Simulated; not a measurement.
`BB(C)F` + `S=C=CCl` → `BB(C)Cl` + `FC=C=S`  (formal exchange of groups at a B–F bond)

Isolated molecules relaxed with PBE0-D4/def2-TZVP; ΔE leaves out vibrations. CCSD(T)/CBS is the MP2 limit (def2-TZVPP, def2-QZVPP) plus CCSD(T) − MP2 in def2-TZVPP, frozen cores. Functionals use def2-TZVPP.

```
           level  ΔE (kcal/mol)  difference from CCSD(T)/CBS
       r2SCAN-D4           17.8                         -1.2
      r2SCAN0-D4           18.3                         -0.7
        BHLYP-D4           19.1                          0.1
        PBE-QIDH           19.2                          0.2
         r2SCANh           18.0                         -1.0
       CAM-B3LYP           19.1                          0.1
         LC-ωPBE           18.5                         -0.5
CCSD(T)/def2-SVP           17.4                         -1.6
  MP2/def2-TZVPP           20.8                          1.8
   MP2/CBS(def2)           21.0                          2.0
     CCSD(T)/CBS           19.0                            0
```

Largest T1 diagnostic among the species: 0.016.

Leaving LDA and LC-ωPBE aside and taking each functional with its dispersion term where it has one, the values, not all of them listed here, spread over 2.6 kcal/mol, from revPBE-D4 to B2PLYP. From BLYP to BHLYP (50 % exact exchange), in def2-TZVPP and without D4, ΔE moves by +1.0 kcal/mol.

CCSD(T)/CBS has its own doubt, a few kJ/mol and more with outer-core shells, so smaller differences from it don't rank the levels.

Wall times of runs on species here (5 to 9 atoms): revPBE-D4/def2-TZVPP single point (4 runs), 1.1 to 2.6 s each; BHLYP-D4/def2-TZVPP single point (4 runs), 1.4 to 3.3 s each; r2SCAN0-D4/def2-TZVPP single point (4 runs), 2.4 to 5.5 s each; PBE0-D4/def2-TZVP vibrational analysis (4 runs), 34 s to 2.2 min each. They ran on 2 threads of AMD EPYC 7B13 or Arm Neoverse V1. The hosts were shared, so the times are rough. The program was a development build.
